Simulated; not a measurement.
1-butyl-3-methylimidazolium nonaflate, `CCCCn1cc[n+](C)c1.O=S(=O)([O-])C(F)(F)C(F)(F)C(F)(F)C(F)(F)F`. Charge 0, multiplicity 1. Geometry PBE-D4/def2-SVP, basis def2-TZVP.

```json
{"run": "A", "HOMO (eV)": "-7.19", "LUMO (eV)": "-1.27"}
{"run": "B", "HOMO (eV)": "-5.52", "LUMO (eV)": "-2.21"}
{"run": "C", "HOMO (eV)": "-7.48", "LUMO (eV)": "-1.19"}
{"run": "D", "HOMO (eV)": "-5.90", "LUMO (eV)": "-2.06"}
{"run": "E", "HOMO (eV)": "-10.30", "LUMO (eV)": "2.40"}
```

Single mean-field runs in def2-TZVP are fitted with def2-universal-jkfit.

The runs used HF, PBE, PBE0, r2SCAN, r2SCAN0. Estimate which is which.

A PBE0 (25 % exact exchange); B PBE (0 % exact exchange); C r2SCAN0 (25 % exact exchange); D r2SCAN (0 % exact exchange); E HF (100 % exact exchange). Exact exchange lowers occupied and raises empty levels; among semilocal functionals meta-GGAs tend to open the gap a little, and such runs are hard to tell apart. The gap grows from 3.32 eV (PBE) to 12.70 eV (HF).

Timing: 5 timed runs behind this (inputs of 42 atoms) took 16 to 22 s of wall time each (median 16 s), on one NVIDIA H100 GPU, with 2 threads of AMD EPYC 7R13. For example: PBE-D4/def2-TZVP single point, 22 s. The hosts and some GPUs were shared with other jobs. The program was a development build.
